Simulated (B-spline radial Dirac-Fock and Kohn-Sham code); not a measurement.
# X-ray scattering factor of Eu³⁺

System: Eu³⁺, [Xe] 4f5 5d1 (not the ground configuration).

These are calculated numbers from a radial finite-basis atomic code; the model is relativistic Hartree-Fock (Dirac-Fock) wave functions, averaged over the configuration. f₀ is the Fourier transform of the spherical electron density, S the Waller-Hartree incoherent function, and s = sin θ/λ.

| s (Å⁻¹) | f₀ | S |
| --- | --- | --- |
| 0 | 60.000 | 0.000 |
| 0.07 | 58.666 | 1.373 |
| 0.09 | 57.844 | 2.165 |
| 0.1 | 57.373 | 2.602 |
| 0.12 | 56.329 | 3.531 |
| 0.14 | 55.171 | 4.507 |
| 0.17 | 53.283 | 5.999 |
| 0.21 | 50.617 | 7.962 |
| 0.25 | 47.932 | 9.855 |
| 0.29 | 45.343 | 11.670 |
| 0.35 | 41.770 | 14.238 |
| 0.42 | 38.134 | 16.942 |
| 0.5 | 34.590 | 19.602 |
| 0.59 | 31.183 | 22.150 |
| 0.71 | 27.326 | 25.132 |
| 0.84 | 23.887 | 28.067 |
| 1 | 20.634 | 31.354 |
| 1.2 | 17.813 | 34.970 |
| 1.43 | 15.594 | 38.379 |
| 1.7 | 13.509 | 41.423 |
| 2.03 | 11.166 | 44.189 |
| 2.42 | 8.778 | 46.698 |
| 2.89 | 6.773 | 49.060 |

f₀ starts at the number of electrons, 60, and has fallen to half at s ≈ 0.63 Å⁻¹. The sum of ⟨r²⟩ over the electrons is 38.30 bohr².
